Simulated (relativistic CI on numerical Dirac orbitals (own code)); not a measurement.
## Db81+: sensitivity of the levels to the model

Base calculation: Dirac-Coulomb-Breit CI, separate exchange-only KLI orbitals for each configuration, model QED (radiative potential, 1s self-energy scaled to tabulated hydrogen-like ionisation energies), unscaled Slater integrals.

Configuration list (outside the closed core [Ne]): 3s²3p⁶3d⁶, 3s²3p⁵3d⁷, 3s²3p⁴3d⁸, 3s3p⁶3d⁷, 3p⁶3d⁸, 3s3p⁵3d⁸, 3s²3p⁶3d⁵4s, 3s²3p⁶3d⁵4p, 3s²3p⁴3d⁷4s, 3s²3p⁶3d⁵4d, 3s²3p⁵3d⁶4s, 3s²3p⁶3d⁵4f, 3s²3p⁶3d⁴4s², 3s²3p⁶3d⁵5s, 3s²3p⁵3d⁵4s², 3s3p⁶3d⁶4s. Levels of other configurations are missing.

Variants: (1) configuration mixing switched off. Shifts of the energy above 3s²3p⁶3d⁶ ³F4, in eV, for the lowest level and the first level of each name with at least 55 % of one term (blank where a level changes its place among those of its configuration and J or its character, or is not in the variant):

| Level | Base | Δ(1) |
| --- | --- | --- |
| 3s²3p⁶3d⁶ ³F4 | 0.00 | 0.00 |
| 3s²3p⁶3d⁶ ³P0 | 48.17 | +2.14 |
| 3s²3p⁶3d⁶ ³H6 | 363.67 | -1.39 |
| 3s²3p⁶3d⁶ ³G5 | 365.22 | -1.06 |
| 3s²3p⁶3d⁶ ³F3 | 407.47 | +0.51 |
| 3s²3p⁶3d⁶ ³P1 | 408.14 | +0.74 |
| 3s²3p⁶3d⁶ ⁵D2 | 718.11 | -0.66 |
| 3s²3p⁶3d⁶ ⁵D0 | 722.05 | -0.44 |
| 3s²3p⁶3d⁶ ³H5 | 729.78 | -1.34 |
| 3s²3p⁶3d⁶ ¹I6 | 732.52 | -1.62 |
| 3s²3p⁶3d⁶ ¹S0 | 835.67 | +2.22 |
| 3s²3p⁵3d⁷ ³P°0 | 894.16 | -0.98 |
| 3s²3p⁵3d⁷ ³F°4 | 919.47 | -1.60 |
| 3s²3p⁵3d⁷ ⁵G°5 | 1240.09 | -1.83 |

At this charge energies of transitions that change n are usually good to better than 1 %, and those within a shell (Δn = 0) to a few per cent.

Ionisation energy from the two ground configurations alone: base 11243.1 eV. The NIST ASD value (theoretical) is 11240 eV.

LS names give the leading component of a level, which can be under half, so a name can repeat, a term be missing and a line seem to break the LS rules.

Time and hardware: of two timed runs behind this, the shorter took 1.4 s of wall time and the longer 1.5 s, on one thread (processor not recorded).
